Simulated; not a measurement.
`BC(=C)O[SiH2]F` + `O[SiH](O)O` → `O[SiH](O)O[SiH2]F` + `BC(=C)O`  (ligand exchange at the Si–O bond)

Program: an electronic-structure code. Geometries: PBE0-D4/def2-TZVP. ΔE: electronic, gas phase. CCSD(T)/CBS adds triple-zeta CCSD(T) − MP2 to the extrapolated MP2 energy (def2 sets, frozen cores). Functionals use def2-TZVPP. B3LYP here is the variant with VWN-RPA as its local correlation; programs differ in this. One conformer a species, not always the lowest.

```
             level  ΔE (kJ/mol)  difference from CCSD(T)/CBS
          B3LYP-D4        -31.0                         -1.0
           ωB97X-V        -29.6                          0.4
            r2SCAN        -30.9                         -0.9
     HF/def2-TZVPP        -36.5                         -6.5
    MP2/def2-TZVPP        -28.2                          1.8
SCS-MP2/def2-TZVPP        -29.7                          0.3
CCSD(T)/def2-TZVPP        -29.5                          0.5
     HF/def2-QZVPP        -37.7                         -7.7
    MP2/def2-QZVPP        -29.0                          1.0
     MP2/CBS(def2)        -28.8                          1.2
       CCSD(T)/CBS        -30.0                            0
```

Largest T1 diagnostic among the species: 0.013.

In def2-TZVPP, CCSD(T) changes the Hartree–Fock value by +7.0 kJ/mol (the triples alone add +1.0 kJ/mol) and MP2 changes it by +8.2 kJ/mol.

CCSD(T)/CBS has its own doubt, a few kJ/mol and more with outer-core shells, so smaller differences from it don't rank the levels.

Wall times of runs on species here (8 to 12 atoms): PBE0-D4/def2-TZVPP single point (4 runs), 1.8 to 15 s each; wB97X-V/def2-TZVPP single point (4 runs), 3.7 to 32 s each; PBE0-D4/def2-TZVP relaxation (4 runs), 21 to 92 s each; CCSD(T)/def2-TZVPP single point (4 runs), 58 s to 16 min each. They ran on 2 to 4 threads of Arm Neoverse V2 or Intel Xeon at 2.5 GHz (where recorded). Some hosts were shared with other jobs. The program was a development build.
